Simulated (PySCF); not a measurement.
Compound: Si(SiH3)Me3, C3H12Si2.
Z-matrix (Å and degrees, PBE0-D3(BJ)/def2-SVP geometry), rows numbered from 1:
```
Si
Si  1  2.3515
H   2  1.4992  1  111.30
H   2  1.4993  1  111.45  3  -120.15
H   2  1.4994  1  111.22  3   119.87
C   1  1.8858  2  109.21  3    58.34
H   6  1.1025  1  110.31  2   179.50
H   6  1.1012  1  111.25  2    59.87
H   6  1.1011  1  111.40  2   -60.69
C   1  1.8865  2  108.97  3   -61.67
H  10  1.1023  1  110.52  2   179.87
H  10  1.1012  1  111.19  2    60.01
H  10  1.1012  1  111.21  2   -60.30
C   1  1.8863  2  109.12  3   178.30
H  14  1.1011  1  111.26  2    59.96
H  14  1.1011  1  111.18  2   -60.35
H  14  1.1024  1  110.49  2   179.77
```

The closed-shell ground state was solved at several levels (PySCF, density fitting, gas phase, non-relativistic).

| level | basis functions | HOMO (eV) | LUMO (eV) | gap (eV) | dipole (D) |
| --- | --- | --- | --- | --- | --- |
| PBE0/pcSseg-1 | 159 | -7.61 | 0.73 | 8.34 | 1.27 |
| B3LYP/pcSseg-1 | 159 | -7.41 | 0.56 | 7.97 | 1.26 |

Estimate the row for CAM-B3LYP/def2-SVPD, a basis of 204 functions; the other rows only guide the guess.

HOMO -8.82 eV, LUMO 1.03 eV, gap 9.85 eV, dipole 1.21 D.

Over all these levels, which gives the widest orbital gap and which the narrowest?

CAM-B3LYP/def2-SVPD (range-separated hybrid) has the widest, 9.85 eV, and B3LYP/pcSseg-1 (global hybrid, 20 % exact exchange) the narrowest, 7.97 eV. Functional and basis both differ between the two, so the spread mixes both effects.

How far do the dipole and the HOMO energy spread over the levels?

The dipole runs from 1.21 to 1.27 D (mean 1.25 D) and the HOMO from -8.82 to -7.41 eV.

Wall times with 17 atoms in the input: B3LYP/pcSseg-1 NMR shielding, 44 s; PBE0/pcSseg-1 NMR shielding, 68 s; TDDFT CAM-B3LYP/def2-SVPD, 1.7 min. They ran on one thread of Intel Xeon at 2.5 GHz. The times give a sense of scale, and aren't a controlled comparison. The hosts were shared with other jobs.
